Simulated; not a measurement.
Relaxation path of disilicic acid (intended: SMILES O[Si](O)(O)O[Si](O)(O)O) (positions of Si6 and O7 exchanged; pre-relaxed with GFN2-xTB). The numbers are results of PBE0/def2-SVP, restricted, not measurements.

SMILES: O[SiH](O)OO[Si](O)(O)O
```xyz
15

O      0.0763     2.6009    -1.6388
Si     0.2753     1.1659    -0.9323
O      0.1300    -0.0219    -2.0141
O      1.7469     1.0774    -0.2482
O     -0.9319     1.1851     0.2000
Si    -0.6820    -1.3869     0.9147
O     -1.0152     0.2004     1.1854
O      0.7344    -1.7127     0.2061
O     -0.7094    -1.9374     2.4338
H     -0.7333     2.7681    -2.1115
H      0.3755    -0.9103    -1.7556
H      2.0975     1.8592     0.1711
H     -1.6148    -2.0355     0.0145
H      1.5491    -1.3103     0.5047
H     -1.2984    -1.5420     3.0701
```
Charge 0, spin multiplicity 1.

Energy above the end point at the optimiser's evaluations (trial steps that it rejected included):

(evaluation, kcal/mol): (1, 9.46); (3, 4.11); (5, 2.36); (6, 2.63); (8, 1.22); (10, 0.75); (12, 0.47); (14, 0.32); (15, 0.28); (17, 0.10); (19, 0.04); (21, 0.03); (22, 0.01); (24, 0.00); (26, 0.00); (28, 0.00); (30, 0.00); (31, 0.00); (33, 0.00); (35, 0.00)

Distances along the way (Å):

| evaluation | O5–Si6 | O7–H13 | O5–O7 | Si6–H13 |
|---|---|---|---|---|
| 1 | 2.68 | 2.59 | 1.40 | 1.45 |
| 7 | 2.54 | 2.64 | 1.44 | 1.47 |
| 14 | 2.47 | 2.63 | 1.44 | 1.47 |
| 21 | 2.50 | 2.62 | 1.44 | 1.48 |
| 28 | 2.50 | 2.63 | 1.44 | 1.47 |
| 35 | 2.51 | 2.63 | 1.44 | 1.47 |

Outcome: it keeps the bonding that the shown geometry already has, which is not the intended one, SMILES O[SiH](O)OO[Si](O)(O)O; minimum (C1). Another start of this set ends 112.5 kcal/mol lower at this level (the intended structure, SMILES O[Si](O)(O)O[Si](O)(O)O; C1).
